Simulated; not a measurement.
Gas-phase electronic energies from the program, PBE0-D4/def2-TZVP geometries. CCSD(T)/CBS adds triple-zeta CCSD(T) − MP2 to the extrapolated MP2 energy (def2 sets, frozen cores). This one scheme is used for every species. Functionals use def2-TZVPP. Elements past krypton have def2 core potentials. For Mo outer-core shells are correlated without core-valence functions, which leaves a few kJ/mol of doubt a bond. Each species was taken in one conformer, which may not be the lowest.

Consider the formal exchange of groups at a Mo–O bond: `C[O][Mo](=[O])(=[O])[F]` + CH₄ → `[CH3][Mo](=[O])(=[O])[F]` + CH₃OH.

```
             level  ΔE (kcal/mol)  difference from CCSD(T)/CBS
       LDA (SPW92)           30.3                          2.8
        r2SCANh-D4           30.6                          3.1
            r2SCAN           31.4                          3.9
           r2SCAN0           29.3                          1.8
RPA@PBE/def2-TZVPP           28.1                          0.6
     HF/def2-TZVPP           28.2                          0.7
     HF/def2-QZVPP           28.2                          0.7
      HF/CBS(def2)           28.2                          0.7
     MP2/CBS(def2)           29.4                          1.9
    CCSD/CBS(def2)           26.3                         -1.2
       CCSD(T)/CBS           27.5                            0
```

(1) What do rigid-rotor, harmonic-oscillator terms from PBE0-D4/def2-TZVP frequencies (298.15 K, 1 bar) make of the CCSD(T)/CBS value? (Estimate.)

Largest T1 diagnostic among the species: 0.025, so the coupled-cluster value is less sure than usual.

## Answers

(1) The program gave: ΔZPE = +0.1 kcal/mol, ΔH = +27.2 kcal/mol, ΔS = 17 J/(mol·K), ΔG = +26.0 kcal/mol. Modes under 50 cm⁻¹ make the entropy rough.

Leaving LDA and LC-ωPBE aside and taking each functional with its dispersion term where it has one, the values, not all of them listed here, spread over 4.0 kcal/mol, from ωB97M-V to BLYP-D4. From BLYP to BHLYP (50 % exact exchange), in def2-TZVPP and without D4, ΔE moves by −2.4 kcal/mol. At CCSD(T), def2-SVP lies +4.9 kcal/mol from the extrapolated value and def2-TZVPP +0.6 kcal/mol.

CCSD(T)/CBS has its own doubt, a few kJ/mol and more with outer-core shells, so smaller differences from it don't rank the levels.

Wall times of runs on species here (5 to 9 atoms): BLYP-D4/def2-TZVPP single point (4 runs), 0.25 to 2.8 s each on 2 to 4 threads; r2SCANh-D4/def2-TZVPP single point (4 runs), 0.7 to 6.5 s each on 2 to 4 threads; B97M-V/def2-TZVPP single point (4 runs), 1 to 12 s each on 2 to 4 threads; PBE0-D4/def2-TZVP relaxation (4 runs), 0.85 to 48 s each on 2 to 4 threads; CCSD(T)/def2-QZVPP single point (2 runs), 4.8 to 87 s each on 2 threads; CCSD(T)/def2-TZVPP single point (4 runs), 0.55 s to 8.4 min each on 2 to 4 threads. The processor was Arm Neoverse V1 (where recorded). Some hosts were shared, so the times are rough. The program was a development build.
